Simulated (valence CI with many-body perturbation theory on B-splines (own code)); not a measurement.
**Ts CIV: electric-dipole lines**

Calculated by valence CI with perturbative core correlation (CI+MBPT): four valence electrons over a frozen Dirac-Fock core [Ne], a basis of 11 s, 11 p, 9 d, 7 f, 5 g, 2 h, 1 i functions for each j, with the one-electron correlation potential Σ1 (screened to all orders), the two-electron term Σ2, the three-electron term Σ3, Breit, model QED; selected single and double excitations, second order for the rest (own B-spline code, finite nucleus).

No measured spectrum was set against this ion. As an estimate, large intervals hold to a few tenths of a per cent, small ones and those within an open d or f shell to about a per cent. The start configuration was taken from a lighter ion of the sequence.

Lines 1 to 50 of 234 in falling wavelength, among levels below 76703 × 10³ cm⁻¹, chosen from the strongest by gf and those to the six lowest levels. Wavelengths and rates use the calculated energies. Electric multipoles are in the length gauge, E1 and E2 with the static RPA response of the core. Weak lines are less certain than strong ones. Lines between different terms over intervals too small for the method are left out, as are lines whose strength nearly cancels. The highest levels of a list are the least certain.

Levels are named by their leading jj configuration (3d3/2^4 stands for four electrons in 3d with j = 3/2), which in mixed levels can hold well under half, so a name can repeat and another be missing. Letters in brackets count levels of one name in rising energy.

| λ vac (nm) | Upper | Lower | A (s⁻¹) | log gf | Branch % |
| --- | --- | --- | --- | --- | --- |
| 4.628 | (3s 3p1/2 3p3/2 3d3/2) J=4 | (3s^2 3p3/2 3d3/2) J=3 | 2.11e+10 | -1.21 | 4.0 |
| 4.070 | (3s 3p1/2 3p3/2 3d5/2) J=5 | (3s^2 3p3/2 3d5/2) J=4 | 4.04e+10 | -0.96 | 42.0 |
| 4.002 | (3s 3p1/2 3p3/2^2) J=3 | (3s^2 3p3/2^2) J=2 | 3.66e+10 | -1.21 | 0.1 |
| 3.919 | (3s 3p1/2 3p3/2 3d5/2) J=4 [c] | (3s^2 3p3/2 3d5/2) J=3 | 2.84e+10 | -1.23 | 0.0 |
| 3.899 | (3s 3p1/2^2 3p3/2) J=2 | (3s^2 3p1/2 3p3/2) J=2 | 3.08e+10 | -1.45 | 41.8 |
| 3.896 | (3s 3p1/2 3p3/2 3d5/2) J=3 [b] | (3s^2 3p3/2 3d5/2) J=2 | 4.28e+10 | -1.17 | 0.1 |
| 3.817 | (3s 3p1/2 3p3/2 3d3/2) J=3 [c] | (3s^2 3p3/2 3d3/2) J=3 | 4.55e+10 | -1.16 | 0.0 |
| 3.801 | (3s 3p1/2^2 3d5/2) J=3 | (3s^2 3p1/2 3d5/2) J=3 | 3.90e+10 | -1.23 | 0.9 |
| 3.751 | (3s 3p1/2^2 3p3/2) J=2 | (3s^2 3p1/2 3p3/2) J=1 | 4.05e+10 | -1.37 | 54.9 |
| 3.737 | (3s 3p1/2^2 3d5/2) J=3 | (3s^2 3p1/2 3d5/2) J=2 | 5.86e+10 | -1.07 | 1.4 |
| 3.631 | (3s 3p1/2^2 3d3/2) J=1 | (3s^2 3p1/2 3d3/2) J=2 | 7.98e+10 | -1.32 | 59.3 |
| 3.571 | (3s 3p1/2 3p3/2 3d5/2) J=3 [d] | (3s^2 3p3/2 3d5/2) J=3 | 4.86e+10 | -1.19 | 0.0 |
| 3.535 | (3s 3p1/2 3p3/2^2) J=2 [b] | (3s^2 3p3/2^2) J=2 | 6.22e+10 | -1.23 | 0.0 |
| 3.488 | (3s 3p1/2^2 3d5/2) J=2 | (3s^2 3p1/2 3d5/2) J=3 | 9.10e+10 | -1.08 | 1.9 |
| 3.477 | (3s 3p1/2^2 3d3/2) J=2 | (3s^2 3p1/2 3d3/2) J=2 | 6.75e+10 | -1.21 | 27.4 |
| 3.448 | (3s 3p1/2^2 3p3/2) J=1 | (3s^2 3p1/2 3p3/2) J=2 | 9.46e+10 | -1.30 | 0.1 |
| 3.420 | (3s 3p1/2^2 3d3/2) J=1 | (3s 3p1/2^2 3p3/2) J=1 | 3.78e+10 | -1.70 | 28.1 |
| 3.420 | (3s 3p1/2 3d3/2^2) J=3 | (3s 3p1/2 3p3/2 3d3/2) J=3 [c] | 4.53e+10 | -1.26 | 0.0 |
| 3.400 | (3s 3p1/2 3d3/2^2) J=2 [b] | (3s 3p1/2 3p3/2 3d3/2) J=2 [b] | 5.84e+10 | -1.30 | 0.0 |
| 3.387 | (3s 3p1/2 3p3/2 3d5/2) J=3 [c] | (3s^2 3p3/2 3d5/2) J=4 | 6.95e+10 | -1.08 | 0.0 |
| 3.372 | (3s 3p1/2 3p3/2 3d5/2) J=4 [c] | (3s^2 3p3/2 3d5/2) J=4 | 3.82e+10 | -1.23 | 0.0 |
| 3.332 | (3s 3p1/2^2 3p3/2) J=1 | (3s^2 3p1/2 3p3/2) J=1 | 3.76e+10 | -1.73 | 0.1 |
| 3.287 | (3s 3p1/2 3p3/2 3d3/2) J=2 [d] | (3s^2 3p3/2 3d3/2) J=3 | 6.45e+10 | -1.28 | 0.0 |
| 3.284 | (3s 3p1/2^2 3d3/2) J=2 | (3s 3p1/2^2 3p3/2) J=1 | 2.30e+10 | -1.73 | 9.3 |
| 3.274 | (3s 3p1/2 3d3/2^2) J=2 [a] | (3s 3p1/2 3p3/2 3d3/2) J=3 [a] | 6.21e+10 | -1.30 | 0.4 |
| 3.257 | (3s^2 3p1/2 3d3/2) J=2 | (3s^2 3p1/2 3p3/2) J=2 | 3.10e+10 | -1.61 | 98.1 |
| 3.238 | (3p1/2^2 3d3/2^2) J=2 | (3s 3p1/2 3d3/2^2) J=2 [b] | 9.87e+10 | -1.11 | 1.0 |
| 3.215 | (3p1/2^2 3p3/2^2) J=2 | (3s 3p1/2 3p3/2^2) J=3 | 1.61e+11 | -0.91 | 0.1 |
| 3.213 | (3p1/2^2 3d3/2^2) J=2 | (3p1/2^2 3p3/2 3d3/2) J=3 | 1.30e+11 | -1.00 | 1.3 |
| 3.203 | (3p1/2^2 3p3/2 3d3/2) J=3 | (3s 3p1/2 3p3/2 3d3/2) J=4 | 1.45e+11 | -0.81 | 0.3 |
| 3.153 | (3s^2 3p1/2 3d3/2) J=2 | (3s^2 3p1/2 3p3/2) J=1 | 3.89e+08 | -3.54 | 1.2 |
| 3.116 | (3p1/2^2 3p3/2 3d3/2) J=1 | (3p1/2^2 3p3/2^2) J=2 | 1.64e+11 | -1.14 | 0.2 |
| 3.068 | (3s 3p1/2^2 3d3/2) J=1 | (3s 3p1/2^2 3p3/2) J=2 | 1.55e+10 | -2.18 | 11.5 |
| 2.958 | (3s 3p1/2^2 3d3/2) J=2 | (3s 3p1/2^2 3p3/2) J=2 | 2.51e+10 | -1.78 | 10.2 |
| 2.593 | (3s^2 3p1/2 3d3/2) J=1 | (3s^2 3p1/2 3p3/2) J=2 | 1.48e+10 | -2.35 | 0.0 |
| 2.527 | (3s^2 3p1/2 3d3/2) J=1 | (3s^2 3p1/2 3p3/2) J=1 | 7.85e+09 | -2.65 | 0.0 |
| 1.283 | (3s 3p1/2^2 3d5/2) J=2 | (3s^2 3p1/2 3d3/2) J=1 | 5.25e+11 | -1.19 | 11.0 |
| 1.198 | (3s 3p1/2^2 3d5/2) J=3 | (3s^2 3p1/2 3d3/2) J=2 | 4.67e+10 | -2.15 | 1.1 |
| 1.169 | (3s 3p1/2 3p3/2 3d5/2) J=2 [b] | (3s 3p1/2 3p3/2^2) J=2 [b] | 1.44e+12 | -0.83 | 3.2 |
| 1.165 | (3s 3p1/2^2 3d5/2) J=2 | (3s^2 3p1/2 3d3/2) J=2 | 2.28e+09 | -3.63 | 0.0 |
| 1.157 | (3s 3p1/2 3p3/2 3d5/2) J=3 [c] | (3s 3p1/2 3p3/2^2) J=2 [b] | 5.98e+11 | -1.08 | 0.3 |
| 1.153 | (3s 3p1/2 3p3/2 3d5/2) J=1 [c] | (3s 3p1/2 3p3/2^2) J=1 [b] | 1.33e+12 | -1.10 | 3.4 |
| 1.152 | (3s^2 3p3/2 3d5/2) J=2 | (3s^2 3p3/2^2) J=2 | 3.02e+12 | -0.52 | 75.3 |
| 1.151 | (3s 3p1/2 3p3/2 3d5/2) J=0 | (3s 3p1/2 3p3/2^2) J=1 [b] | 4.27e+12 | -1.07 | 31.8 |
| 1.151 | (3s 3p1/2 3p3/2 3d5/2) J=1 [a] | (3s 3p1/2 3p3/2^2) J=0 | 1.43e+12 | -1.07 | 15.8 |
| 1.151 | (3s^2 3d3/2 3d5/2) J=3 | (3s^2 3p3/2 3d3/2) J=2 | 4.06e+12 | -0.25 | 0.9 |
| 1.144 | (3s^2 3p1/2 3d5/2) J=2 | (3s^2 3p1/2 3p3/2) J=2 | 5.43e+11 | -1.27 | 11.1 |
| 1.143 | (3s 3p1/2 3p3/2 3d5/2) J=3 [b] | (3s 3p1/2 3p3/2^2) J=3 | 3.25e+12 | -0.35 | 8.8 |
| 1.143 | (3s 3p1/2^2 3d5/2) J=2 | (3s 3p1/2^2 3p3/2) J=1 | 3.16e+12 | -0.51 | 66.3 |
| 1.142 | (3s 3p1/2 3p3/2 3d5/2) J=2 [a] | (3s 3p1/2 3p3/2^2) J=2 [a] | 2.97e+12 | -0.54 | 7.9 |

Question: How does gf follow from A for the line at 1.144 nm?

Answer: gf = 1.4992 × (2J+1)_upper × A / σ², with σ = 8738413 cm⁻¹ and 2J+1 = 5: gf = 0.0533.

Time and hardware: the calculation behind this took 3.1 min (wall time) on one thread of Arm Neoverse V2. The host was shared with other jobs, which can slow a run.
